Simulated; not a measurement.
Reactions of `C[N]([GeH3])[SiH2]F`.

Calculated with an electronic-structure code (gas phase, PBE0-D4/def2-TZVP geometries, no zero-point term in ΔE). CCSD(T)/CBS is the MP2 limit (def2-TZVPP, def2-QZVPP) plus CCSD(T) − MP2 in def2-TZVPP, frozen cores. DFT in def2-TZVPP. B3LYP here is the variant with VWN-RPA as its local correlation; programs differ in this. For Ge, Se outer-core shells are correlated without core-valence functions, which leaves a few kJ/mol of doubt a bond. Scalar relativity is left out up to krypton. One conformer a species, not always the lowest.

```csv
reaction,MP2/CBS(def2) (kJ/mol),ωB97M-V (kJ/mol),B3LYP-D4 (kJ/mol),PBE0-D4 (kJ/mol),CCSD(T)/CBS(def2) (kJ/mol)
`C[N]([GeH3])[SiH2]F` + `OC[SeH]` → `F[SiH2]OC[SeH]` + `C[NH][GeH3]`,-25,-26,-28,-23,-26
`C[N]([GeH3])[SiH2]F` + `BC[SiH2]F` → `F[SiH2]C[SiH2]F` + `B[N](C)[GeH3]`,-65,-66,-67,-68,-66
`C[N]([GeH3])[SiH2]F` + `OC(O)=S` → `OC(=S)[O][GeH3]` + `CN[SiH2]F`,-22,-27,-30,-24,-24
`C[N]([GeH3])[SiH2]F` + `CBS` → `CB[S][GeH3]` + `CN[SiH2]F`,-34,-35,-36,-41,-32
`C[N]([GeH3])[SiH2]F` + `[F][GeH3]` → `[F][GeH2][GeH3]` + `CN[SiH2]F`,-15,-23,-26,-31,-19
`C[N]([GeH3])[SiH2]F` + `CS[SiH3]` → `[SiH3]S[CH2][GeH3]` + `CN[SiH2]F`,23,23,24,20,23
`C[N]([GeH3])[SiH2]F` + `OCS` → `OC(S)[SiH2]F` + `C[NH][GeH3]`,85,80,79,75,83
`C[N]([GeH3])[SiH2]F` + `C=CC[SiH3]` → `C=C[CH2][GeH3]` + `CN([SiH3])[SiH2]F`,-36,-33,-34,-32,-35
`C[N]([GeH3])[SiH2]F` + `C[SiH2]BO` → `OB[SiH2][SiH2]F` + `C[N](C)[GeH3]`,158,149,139,131,147
`C[N]([GeH3])[SiH2]F` + `BB(F)OC` → `COB(F)[SiH2]F` + `B[N](C)[GeH3]`,-69,-74,-78,-80,-72
```

Largest T1 diagnostic: 0.016, for `OC(O)=S`.

Wall times of runs on species here (5 to 13 atoms): PBE0-D4/def2-TZVPP single point (26 runs), 1.2 to 11 s each on 2 to 4 threads, plus one NVIDIA H100 GPU for one of the runs; PBE0-D4/def2-TZVP vibrational analysis (20 runs), 34 s to 3.5 min each on 2 to 4 threads, plus one NVIDIA H100 GPU for 2 of the runs. They ran on various AMD EPYC, Arm Neoverse and Intel Xeon processors (where recorded). Some hosts and some GPUs were shared, so the times are rough. The program was a development build.
